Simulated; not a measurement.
The same substitution along the group B, Al, Ga, In.

Calculated with an electronic-structure code (gas phase, PBE0-D4/def2-TZVP geometries, no zero-point term in ΔE). CCSD(T)/CBS is the MP2 limit (def2-TZVPP, def2-QZVPP) plus CCSD(T) − MP2 in def2-TZVPP, frozen cores. This one scheme is used for every species. Functionals use def2-TZVPP. def2 core potentials past Kr. For Ga, In, Sn outer-core shells are correlated without core-valence functions, which leaves a few kJ/mol of doubt a bond. Scalar relativity is left out up to krypton. One conformer a species, not always the lowest.

```csv
reaction,PBE0-D4 (kcal/mol),ωB97X-V (kcal/mol),HF/CBS(def2) (kcal/mol),CCSD(T)/CBS(def2) (kcal/mol)
`C=CB(F)F` + `[OH][SnH3]` → `C=C[O][SnH3]` + `FBF`,15.5,15.3,17.0,16.6
`C=[CH][Al]([F])[F]` + `[OH][SnH3]` → `C=C[O][SnH3]` + `[F][AlH][F]`,12.4,12.2,13.6,14.2
`C=[CH][Ga]([F])[F]` + `[OH][SnH3]` → `C=C[O][SnH3]` + `[F][GaH][F]`,10.0,10.1,11.0,13.1
`C=[CH][In]([F])[F]` + `[OH][SnH3]` → `C=C[O][SnH3]` + `[F][InH][F]`,6.2,6.5,7.1,9.8
```

Largest T1 diagnostic: 0.017, for `[F][InH][F]`.

Wall times of runs on species here: CCSD(T)/def2-QZVPP single point (4 runs), 11 s to 1.9 min each. They ran on 2 to 4 threads of Arm Neoverse V1 or Arm Neoverse V2 (where recorded), plus one NVIDIA H100 GPU for one of the runs. Some shared hosts and GPUs; development build.
